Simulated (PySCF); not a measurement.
Simulated absorption spectrum

Compound: C4H12O2Si2.
SMILES with atom numbers: `[SiH3:1][O:2][C@@H:3]1[CH2:4][SiH2:5][CH2:6][CH2:7][O:8]1` (hydrogens: H9, H10, H11 on Si1; H12 on C3; H13, H14 on C4; H15, H16 on Si5; H17, H18 on C6; H19, H20 on C7)

Structure used (PBE0-D3(BJ)/def2-SVP), in Å, numbered top down from 1:
```
atom  x, y, z in Å
Si1    2.7186   -0.4632    0.7903
O2     1.3622    0.4872    0.5154
C3     0.7157    0.5141   -0.7276
C4    -0.3707    1.5829   -0.6794
Si5   -1.7875    1.0464    0.4467
C6    -1.9908   -0.7638   -0.0485
C7    -0.6196   -1.4190   -0.1887
O8     0.2498   -0.7560   -1.0902
H9     2.3553   -1.8875    1.0535
H10    3.3807    0.1059    1.9949
H11    3.6285   -0.3908   -0.3932
H12    1.4473    0.7549   -1.5216
H13   -0.7748    1.7107   -1.6969
H14    0.0812    2.5399   -0.3783
H15   -3.0233    1.8444    0.1748
H16   -1.4499    1.1809    1.8959
H17   -2.5998   -1.3285    0.6757
H18   -2.5210   -0.8010   -1.0158
H19   -0.7106   -2.4391   -0.5910
H20   -0.1419   -1.5049    0.8043
```

Level of theory: TDDFT PBE0/def2-SVPD, vertical, gas phase, core orbitals frozen in the response in PySCF 2.14.0, density-fitted response routines.

Computed states:

```csv
state,E (eV),f
S1,6.86,0.0024
S2,7.32,0.0010
S3,7.42,0.0041
S4,7.51,0.0057
S5,7.53,0.0020
S6,7.60,0.0068
S7,7.81,0.011
S8,7.91,0.015
S9,7.95,0.016
S10,8.03,0.065
```

Each state is given a Gaussian of 0.4 eV full width at half maximum, with ε(max) = 2.175×10⁸ f / Δν̃ (Δν̃ the width in cm⁻¹). The width is an assumption, not a result. The curve ends short of the highest state used, and states not computed would add to its high-energy end.

(1) Give the broadened spectrum and its maxima.

(2) On this curve, what absorbance would a 10⁻³ mol/L sample give at 193 nm over a 1 cm path?

(3) Coming from long wavelengths, where does ε first pass 100 L mol⁻¹ cm⁻¹?

(4) Does any computed singlet lie in the visible range?

## Answers

(1) 
(E (eV), ε (L mol⁻¹ cm⁻¹)): (6.26, 0), (6.30, 1), (6.33, 1), (6.36, 2), (6.40, 4), (6.43, 6), (6.46, 10), (6.50, 17), (6.53, 24), (6.56, 33), (6.60, 49), (6.63, 64), (6.66, 80), (6.70, 103), (6.73, 120), (6.76, 136), (6.80, 153), (6.83, 161), (6.87, 166), (6.90, 165), (6.93, 161), (6.97, 153), (7.00, 147), (7.03, 145), (7.07, 152), (7.10, 168), (7.13, 196), (7.17, 255), (7.20, 317), (7.23, 394), (7.27, 521), (7.30, 630), (7.33, 749), (7.37, 917), (7.40, 1044), (7.43, 1170)

Maxima: 180 nm (6.88 eV), ε about 170, made up of S1 (97%) (ε in L mol⁻¹ cm⁻¹; maxima over ε = 5, shares over 10%). At its high-energy end, 7.43 eV, the curve is still rising (ε about 1200, from S3, S4 and S6).

(2) 193 nm is 6.424 eV, where ε is about 5.8 L mol⁻¹ cm⁻¹, so A = ε c l ≈ 0.0058 (Beer–Lambert, with the gas-phase spectrum and the assumed width).

(3) At about 185 nm (6.70 eV), 0.17 eV below S1.

(4) No computed singlet lies in the visible range (380 to 750 nm); the lowest, at 181 nm, stands 3.60 eV above its violet end (3.26 eV).

All these states lie below the vertical ionisation energy of 9.59 eV (ΔSCF).

One conformer stands for the species.

Time and hardware: the TDDFT PBE0/def2-SVPD run behind this (20 atoms in its input) took 16 min of wall time on one thread of Arm Neoverse N1, with a peak memory of 1.1 GiB. The host was shared with other jobs.
